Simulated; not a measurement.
```yaml
crystal:
  periodic: [false, false, false]
  atoms:
    - {symbol: S, position_ang: [6.521828, 0.052554, -0.361535]}
    - {symbol: C, position_ang: [4.261192, -0.427268, -0.228469]}
    - {symbol: C, position_ang: [4.412547, -0.930858, -1.768360]}
    - {symbol: C, position_ang: [2.640777, -0.933854, -1.650096]}
    - {symbol: C, position_ang: [2.260311, -0.166061, -0.651520]}
    - {symbol: C, position_ang: [1.360270, 0.357607, 0.307492]}
    - {symbol: C, position_ang: [0.963064, 0.833494, 1.619981]}
    - {symbol: C, position_ang: [-0.524721, 0.849180, 1.920641]}
    - {symbol: C, position_ang: [-0.852640, 0.319759, 0.788666]}
    - {symbol: C, position_ang: [-2.256641, -0.016303, 0.111007]}
    - {symbol: C, position_ang: [-2.943220, -0.306018, -1.021664]}
    - {symbol: C, position_ang: [-3.988469, -0.496140, -1.054156]}
    - {symbol: C, position_ang: [-4.506605, 0.502146, 0.258218]}
    - {symbol: S, position_ang: [-5.994824, 0.752456, 0.898244]}
    - {symbol: O, position_ang: [-3.532999, 0.436375, 1.063229]}
    - {symbol: O, position_ang: [-0.152355, -0.387370, -0.073097]}
    - {symbol: O, position_ang: [3.843015, 0.458927, 0.262438]}
    - {symbol: H, position_ang: [6.386125, -0.601405, 1.053352]}
    - {symbol: H, position_ang: [4.691737, -1.291343, -2.208325]}
    - {symbol: H, position_ang: [1.929999, -1.132864, -2.295369]}
    - {symbol: H, position_ang: [1.737519, 1.211159, 2.335716]}
    - {symbol: H, position_ang: [-1.019498, 1.215911, 2.701448]}
    - {symbol: H, position_ang: [-2.432909, -0.886584, -1.658004]}
    - {symbol: H, position_ang: [-5.037270, -0.594961, -1.338887]}
    - {symbol: H, position_ang: [-5.641315, 0.150633, 2.181422]}
basis:
  gaussian: {orbitals: def2-TZVP, fitting: {mean_field: def2-universal-jkfit}}
hamiltonian: {xc: {name: r2SCAN50}}
scf: {omitted_lower_state_checks: [starts]}
output: {forces: true}
```

```sh
$ dft run in.yaml --threads 2 --pin off --events-out ev --progress --plain --max-ram 32768MiB --backend cuda --devices 0, --max-vram 18GiB
```

It prints (some lines left out):

```
Functional definition: r2SCAN50
  name "r2SCAN50"
  cite "Bursch, Neugebauer, Ehlert & Grimme, J. Chem. Phys. 156, 134105 (2022) doi:10.1063/5.0086040"
  cite "Furness, Kaplan, Ning, Perdew & Sun, J. Phys. Chem. Lett. 11, 8208 (2020) doi:10.1021/acs.jpclett.0c02405"
  cite "Furness, Kaplan, Ning, Perdew & Sun, J. Phys. Chem. Lett. 11, 9248 (2020) doi:10.1021/acs.jpclett.0c03077"
  parent r2scan
  parameter a = 0.5
  parameter k0 = 0.174
  parameter k1 = 0.065
  parameter a1 = 4.9479
  exchange = (1 - a)*r2scan_x(k0 = k0, k1 = k1, a1 = a1) + a*exact_x
  correlation = r2scan_c
these checks for a lower state are left out or cut short: starts
1531 factors; integrals over basis functions are off by at most 8.7e-1 eV
mean field evaluation 1: about -40322.9355 eV, gradient 8.8e1 eV
mean field evaluation 2: about -40305.8334 eV, gradient 1.1e2 eV
mean field evaluation 4: about -40340.4899 eV, gradient 1.2e1 eV
mean field evaluation 8: about -40340.8385 eV, gradient 3.4e-1 eV
mean field evaluation 16: about -40340.8444 eV, gradient 3.8e-3 eV
mean field -40340.84436980 eV, -1482.4986865836 hartree, gradient 5.2e-5 eV, S^2 0.000000; 0 other end points of the search recorded, 0 dependent functions left out
the calculation of the forces begins
reference -40340.84438178 eV, -1482.4986870240 hartree; 68, 68 occupied and 519, 519 virtual orbitals, 1531 factors
Total energy: -40340.84438178 eV, -1482.4986870240 hartree
Atom 0 at     6.521828     0.052554    -0.361535 Å, force    -1.114565    -2.047399     4.122027 eV/Å
Atom 1 at     4.261192    -0.427268    -0.228469 Å, force    13.129140    -8.534833   -11.542491 eV/Å
Atom 2 at     4.412547    -0.930858    -1.768360 Å, force   -39.697449    44.667392    56.470896 eV/Å
Atom 3 at     2.640777    -0.933854    -1.650096 Å, force     5.346938     3.087177     3.346084 eV/Å
Atom 4 at     2.260311    -0.166061    -0.651520 Å, force    -2.138453     0.877958     0.972616 eV/Å
Atom 5 at     1.360270     0.357607     0.307492 Å, force    -4.395000    -2.180035     2.099099 eV/Å
Atom 6 at     0.963064     0.833494     1.619981 Å, force     1.710694     0.113250    -1.369494 eV/Å
Atom 7 at    -0.524721     0.849180     1.920641 Å, force     7.476396    -0.814832    -2.860338 eV/Å
Atom 8 at    -0.852640     0.319759     0.788666 Å, force    -9.448405    -5.273786    -6.430072 eV/Å
Atom 9 at    -2.256641    -0.016303     0.111007 Å, force     0.930169     3.606838     6.895941 eV/Å
Atom 10 at    -2.943220    -0.306018    -1.021664 Å, force    32.837821     2.846976     1.098622 eV/Å
Atom 11 at    -3.988469    -0.496140    -1.054156 Å, force   -39.327702     1.024388     2.346478 eV/Å
Atom 12 at    -4.506605     0.502146     0.258218 Å, force     3.423268    -4.536017    -0.371957 eV/Å
Atom 13 at    -5.994824     0.752456     0.898244 Å, force    -1.942196    -0.627829     2.839544 eV/Å
Atom 14 at    -3.532999     0.436375     1.063229 Å, force     2.825353     0.894095    -2.865703 eV/Å
Atom 15 at    -0.152355    -0.387370    -0.073097 Å, force     5.114663     3.944937     1.640456 eV/Å
Atom 16 at     3.843015     0.458927     0.262438 Å, force    -6.462411     6.029265     4.317378 eV/Å
Atom 17 at     6.386125    -0.601405     1.053352 Å, force     0.829085     1.582107    -3.265563 eV/Å
Atom 18 at     4.691737    -1.291343    -2.208325 Å, force    32.858297   -42.915151   -48.729545 eV/Å
Atom 19 at     1.929999    -1.132864    -2.295369 Å, force    -3.162432    -1.413854    -3.436909 eV/Å
Atom 20 at     1.737519     1.211159     2.335716 Å, force    -0.991102    -0.279424    -1.128501 eV/Å
Atom 21 at    -1.019498     1.215911     2.701448 Å, force    -1.655598     1.437604     2.542901 eV/Å
Atom 22 at    -2.432909    -0.886584    -1.658004 Å, force     2.993622    -1.498343    -2.780900 eV/Å
Atom 23 at    -5.037270    -0.594961    -1.338887 Å, force     1.661286    -1.267863    -1.864011 eV/Å
Atom 24 at    -5.641315     0.150633     2.181422 Å, force    -0.801420     1.277378    -2.046559 eV/Å
Dipole moment:    -1.854234    -0.194738     0.265115 e Å
Checks for a lower state left out: starts
```

It took 16 s on 2 threads of AMD EPYC 7R13 on a shared host and a share (18 GiB) of an NVIDIA H100 80GB HBM3, peak host memory 1.1 GiB.
